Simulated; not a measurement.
Computed with an electronic-structure code on PBE0-D4/def2-TZVP structures; ΔE is electronic, products minus reactants. CBS: MP2 limit from def2 TZ/QZ plus the TZ coupled-cluster correction, frozen cores. Functionals use def2-TZVPP. Elements past krypton have def2 core potentials. For Sn outer-core shells are correlated without core-valence functions, which leaves a few kJ/mol of doubt a bond. Each species was taken in one conformer, which may not be the lowest.

Consider the redistribution: `F[B](F)[SnH3]` + `NC(F)O[SiH3]` → `N[CH](F)[SnH3]` + `FB(F)O[SiH3]`.

```json
{"level": "ωB97M-V", "ΔE (kcal/mol)": "-32.3"}
{"level": "PBE", "ΔE (kcal/mol)": "-30.6"}
{"level": "r2SCAN", "ΔE (kcal/mol)": "-32.5"}
{"level": "HF/def2-TZVPP", "ΔE (kcal/mol)": "-34.1"}
```

What does CCSD(T)/CBS give? (An estimate is asked.)

Computed: -33.9 kcal/mol. The listed levels differ from it by 1.6, 3.3, 1.4, -0.2 kcal/mol.

Largest T1 diagnostic among the species: 0.014.

From PBE to PBE0 (25 % exact exchange), in def2-TZVPP and without D4, ΔE moves by −0.8 kcal/mol.

CCSD(T)/CBS has its own doubt, a few kJ/mol and more with outer-core shells, so smaller differences from it don't rank the levels.

Wall-clock times of runs on species here (7 to 11 atoms): PBE0-D4/def2-TZVPP single point (4 runs), 1.7 to 2.9 s each; CCSD(T)/def2-TZVPP single point (4 runs), 59 s to 2.4 min each. They ran on 2 to 4 threads of Arm Neoverse V1 or Arm Neoverse V2 (where recorded). Some hosts were shared, so the times are rough. The program was a development build.
